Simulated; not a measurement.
Relaxed structures of C$_{2}$H$_{5}$NSi, singlet (PBE0-D4/def2-TZVP; forces vanish, vibrations not checked; lower isomers may exist, and structures with a doubtful reference or unclear bonds are left out; Å). Program: an electronic-structure code. Basis: def2-TZVPP. Cores are frozen in the correlated methods.

**Question.** Rank them by CCSD(T) energy, lowest first, and give each one's height above the lowest. Links in brackets join atoms within 1.22 times the sum of their covalent radii (1.1 for two metals). (To be estimated.)
A.
C₂H₅NSi ([CH2][N][Si][CH3])
```
9
angstrom
C -0.0284 1.3171 -0.9360
Si 0.7805 -0.3978 -1.1638
N 0.2878 -1.0795 0.2783
C 0.0087 -1.7365 1.3026
H 0.5116 1.8725 -0.1618
H -1.0734 1.2395 -0.6258
H 0.0261 1.8917 -1.8629
H 0.6472 -1.7165 2.1926
H -0.8904 -2.3597 1.3606
```
B.
C₂H₅NSi ([SiH3]C1=NC1)
```
9
angstrom
C 0.2921 -0.1779 0.2075
Si -0.0824 1.3157 -0.8336
N 1.2265 -0.7155 0.8519
C -0.0945 -1.4341 0.8464
H 1.1276 2.1636 -0.9450
H -1.1902 2.0555 -0.1812
H -0.5205 0.8385 -2.1680
H -0.6595 -1.4243 1.7740
H -0.1502 -2.3491 0.2640
```
C.
C₂H₅NSi (C[Si]1=NC1)
```
9
angstrom
C -0.1188 1.4607 -0.9347
Si 0.1621 -0.0549 0.0882
N 1.2747 -0.8505 0.9519
C -0.0933 -1.6105 0.9548
H 0.8060 2.0389 -0.9776
H -0.9104 2.0688 -0.4932
H -0.4219 1.1797 -1.9450
H -0.5997 -1.6623 1.9186
H -0.0987 -2.5698 0.4371
```

**Answer.** Computed: A (0.00 kcal/mol), B (27.15 kcal/mol), C (44.32 kcal/mol). Heights count from the lowest.

T1 diagnostic: at most 0.019. The restricted Hartree–Fock reference is unstable towards an unrestricted one at one or more of these structures.

For scale, one of the runs: CCSD(T)/def2-TZVPP, 205 basis functions, launched by `dft run in.yaml --threads 2 --pin off --events-out ev --progress --plain --max-ram 4352MiB`. The run took 76 s on 2 CPU threads of an Intel Xeon Platinum 8259CL (shared host), with 2.6 GiB of host memory at its peak.
